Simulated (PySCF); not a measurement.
C4H10OSi, SMILES [SiH2](C1(C)CC1)O.

Geometry: B3LYP-D3(BJ)/def2-SVP. The structure was generated by enumeration, and PubChem lists no compound with its InChIKey, so it may never have been made. The values are those of a single conformer.

Two levels are set side by side: PBE/def2-TZVP (PySCF) and B3LYP/def2-TZVP (PySCF). Same geometry, gas phase. Differences are taken from unrounded values.

```csv
quantity,B3LYP
orbital gap (eV),7.68
highest occupied level (eV),-7.62
lowest empty level (eV),0.06
dipole moment (D),1.80
mean polarisability (bohr³),75.0
```

Question: What does PBE give, and how far is it from B3LYP? (An estimate is asked for; the answer gives what the named calculation found.)

Answer: 
| quantity | PBE | PBE minus B3LYP |
|---|---|---|
| orbital gap (eV) | 6.01 | -1.67 |
| highest occupied level (eV) | -6.53 | 1.09 |
| lowest empty level (eV) | -0.51 | -0.57 |
| dipole moment (D) | 1.77 | -0.03 |
| mean polarisability (bohr³) | 77.5 | 2.5 |

Without exact exchange PBE keeps part of each electron's self-repulsion, which lifts occupied levels and narrows the gap. PBE's more diffuse valence density responds more strongly to a field. Differences between two approximate levels are no errors against the true value.

Rough cost on one machine, each run with all the roots and properties that it gave: B3LYP against PBE within a factor of 2.
